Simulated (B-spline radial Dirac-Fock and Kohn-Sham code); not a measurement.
Core and valence levels of Sg⁶⁰⁺

System: Sg⁶⁰⁺ in the configuration 1s2 2s2 2p6 3s2 3p6 3d10 4s2 4p6 4d10 (predicted ground configuration); nuclear rms radius 5.9666 fm (A = 269).

The run's input, task.json:

```json
{"items": [{
  "Z": 106,
  "q": 60,
  "cfg": [[1, 0, 2], [2, 0, 2], [2, 1, 6], [3, 0, 2], [3, 1, 6], [3, 2, 10], [4, 0, 2], [4, 1, 6], [4, 2, 10]],
  "A": 269,
  "rrms": 5.9666,
  "do": ["binding"]
}]}
```

Command: `python xray_run.py task.json out`

Method: Dirac-Fock ΔSCF + Breit + QED. Computed with a radial B-spline solver. The model has no electron correlation. Energies are counted from the vacuum level.

All terms are in eV, carry their sign (relaxation lowers the binding energy) and add up to the binding energy; ⟨r⟩ is the mean radius of the orbital in the initial state.

| subshell | −ε (Koopmans) | relaxation | Breit | self-energy | vacuum polarisation | binding energy | ⟨r⟩ (bohr) |
| --- | --- | --- | --- | --- | --- | --- | --- |
| K (1s) | 169396.3 | -84.16 | -800.92 | -627.20 | 197.74 | 168081.8 | 0.011 |
| L1 (2s) | 36380.8 | -35.96 | -110.32 | -114.53 | 35.92 | 36155.9 | 0.045 |
| L2 (2p1/2) | 35362.5 | -43.04 | -182.21 | -20.15 | 7.26 | 35124.4 | 0.035 |
| L3 (2p3/2) | 27384.6 | -33.42 | -85.52 | -10.62 | -0.94 | 27254.1 | 0.048 |
| M1 (3s) | 12053.0 | -11.04 | -24.81 | -27.24 | 8.77 | 11998.7 | 0.117 |
| M2 (3p1/2) | 11587.4 | -12.56 | -40.16 | -5.61 | 1.99 | 11531.0 | 0.109 |
| M3 (3p3/2) | 9631.4 | -9.38 | -18.36 | -3.20 | -0.29 | 9600.2 | 0.129 |
| M4 (3d3/2) | 8932.2 | -12.12 | -16.86 | 1.35 | -0.33 | 8904.3 | 0.111 |
| M5 (3d5/2) | 8576.8 | -11.05 | -11.55 | 0.52 | -0.30 | 8554.4 | 0.117 |
| N1 (4s) | 5400.5 | -2.01 | -7.96 | -8.70 | 2.81 | 5384.6 | 0.240 |
| N2 (4p1/2) | 5182.2 | -2.24 | -12.53 | -1.76 | 0.66 | 5166.3 | 0.235 |
| N3 (4p3/2) | 4548.0 | -1.62 | -5.52 | -1.06 | -0.10 | 4539.7 | 0.266 |
| N4 (4d3/2) | 4215.4 | -1.90 | -4.98 | 0.39 | -0.10 | 4208.8 | 0.255 |
| N5 (4d5/2) | 4099.5 | -1.67 | -3.33 | 0.13 | -0.09 | 4094.5 | 0.263 |

For the deepest level, K (1s), the Breit terms make up -0.477 % of the binding energy, QED -0.256 % and orbital relaxation -0.050 %.

Spin-orbit splittings: 2p 7870.3 eV, 3p 1930.9 eV, 3d 349.9 eV, 4p 626.7 eV, 4d 114.3 eV.

Going to the tabulated ground configuration of the next ion removes an electron from N5 (4d5/2), computed at 4094.5 eV. NIST lists 4095 ± 10 eV as the ionisation energy of this species (theoretical), +0.50 eV from the computed value, within the stated uncertainty.
